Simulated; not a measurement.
Harmonic frequencies (cm⁻¹) at PBE0-D4/def2-TZVP from the program: 72, 303, 334, 352, 382, 554, 570, 578, 662, 763, 814, 838, 993, 1100, 1163, 1180, 1358, 1501, 1948, 2175, 2187, 3033, 3082, 3603.

Which molecule is it?
A. `N[SiH2]CCl`
B. `[CH2]1N[SiH2][SbH]1`
C. `C#C[O][GeH2][SiH3]`
D. `[CH3][AlH][CH2]S`

B.

Wall times of runs on species here: PBE0-D4/def2-TZVP vibrational analysis (4 runs), 77 s to 4 min each. They ran on 2 to 4 threads of Arm Neoverse V1 or Intel Xeon 6975P-C (where recorded). Some shared hosts; development build.
